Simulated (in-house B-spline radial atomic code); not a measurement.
The outermost shell (largest non-relativistic mean radius) with and without relativity; Dirac values are averaged over j. Computed with a B-spline radial code for spherical atoms: non-relativistic Hartree-Fock and Dirac-Hartree-Fock, averages of the configuration (point nuclei without relativity, finite nuclei with it).

```tsv
ion	configuration	outermost shell	radius non-relativistic (bohr)	radius Dirac (bohr)	radius change (%)	level non-relativistic (eV)	level Dirac (eV)	spin-orbit splitting (eV)
Ir3+	[Xe] 4f14 5d6	5d	1.5136	1.5357	1.4606	-44.378	-43.038	1.4092
Pt3+	[Xe] 4f14 5d7	5d	1.4572	1.4773	1.3824	-46.572	-45.174	1.6414
Au3+	[Xe] 4f14 5d8	5d	1.4056	1.4241	1.3114	-48.769	-47.313	1.8923
Hg3+	[Xe] 4f14 5d9	?	?	?	?	?	?	?
Tl3+	[Xe] 4f14 5d10	?	?	?	?	?	?	?
Pb3+	[Xe] 4f14 5d10 6s1	6s	2.3941	2.144	-10.446	-36.003	-40.832	-
Bi3+	[Xe] 4f14 5d10 6s2	6s	2.2927	2.058	-10.238	-37.986	-42.96	-
Po3+	[Xe] 4f14 5d10 6s2 6p1	6p	2.4712	2.3824	-3.5938	-33.632	-34.542	3.5354
At3+	[Xe] 4f14 5d10 6s2 6p2	6p	2.3519	2.2681	-3.563	-35.987	-36.972	4.2302
Rn3+	[Xe] 4f14 5d10 6s2 6p3	6p	2.2465	2.1667	-3.5522	-38.352	-39.422	4.9909
Fr3+	[Xe] 4f14 5d10 6s2 6p4	6p	2.1525	2.076	-3.556	-40.731	-41.898	5.8209
Ra3+	[Xe] 4f14 5d10 6s2 6p5	6p	2.0679	1.994	-3.5711	-43.129	-44.402	6.7238
Ac3+	[Xe] 4f14 5d10 6s2 6p6	6p	1.9921	1.9205	-3.5924	-45.547	-46.936	7.7046
Th3+	[Rn] 5f1	6p	1.9475	1.8671	-4.1311	-46.784	-48.747	8.4648
Pa3+	[Rn] 5f2	?	?	?	?	?	?	?
U3+	[Rn] 5f3	6p	1.872	1.779	-4.9665	-48.921	-51.801	10.004
```

Question: Fill in the row of Hg3+.

Answer: outermost shell: 5d; radius non-relativistic (bohr): 1.3583; radius Dirac (bohr): 1.3752; radius change (%): 1.2466; level non-relativistic (eV): -50.973; level Dirac (eV): -49.456; spin-orbit splitting (eV): 2.1628.

Question: Fill in the row of Tl3+.

Answer: outermost shell: 5d; radius non-relativistic (bohr): 1.3149; radius Dirac (bohr): 1.3305; radius change (%): 1.1866; level non-relativistic (eV): -53.183; level Dirac (eV): -51.605; spin-orbit splitting (eV): 2.4537.

Question: Fill in the row of Pa3+.

Answer: outermost shell: 6p; radius non-relativistic (bohr): 1.9079; radius Dirac (bohr): 1.8206; radius change (%): -4.5747; level non-relativistic (eV): -47.898; level Dirac (eV): -50.343; spin-orbit splitting (eV): 9.2279.

Question: Which member changes most?

Answer: Lead (Pb3+): its 6s shell contracts by 10.4 %.

Run times: 32 timed runs behind this needed 0.08 to 2.4 s of wall time each (median 0.75 s), on one thread (processor not recorded).
